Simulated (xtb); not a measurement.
CsI, singlet, at a GFN2-xTB geometry (such geometries of metal compounds can be far from the true shape).

xtb was given this input:
```
$ xtb mol.xyz --gfn 1 --alpb acetonitrile --json

# file mol.xyz
2

Cs    -0.00000000    -0.00000000    -1.63951291
I      0.00000000     0.00000000     1.70138132
```

### Question
What is the computed HOMO-LUMO gap (GFN1-xTB with ALPB(acetonitrile) (xtb 6.7.1))?

### Answer
1.43 eV

### Question
Give the dipole moment at the level GFN1-xTB with ALPB(acetonitrile).

### Answer
9.68 D

### Question
What total energy does GFN1-xTB with ALPB(acetonitrile) give?

### Answer
-4.2829 Eh

### Question
Predict the partial charges in atom order from GFN1-xTB with ALPB(acetonitrile).

### Answer
Cs1 0.42, I2 -0.42
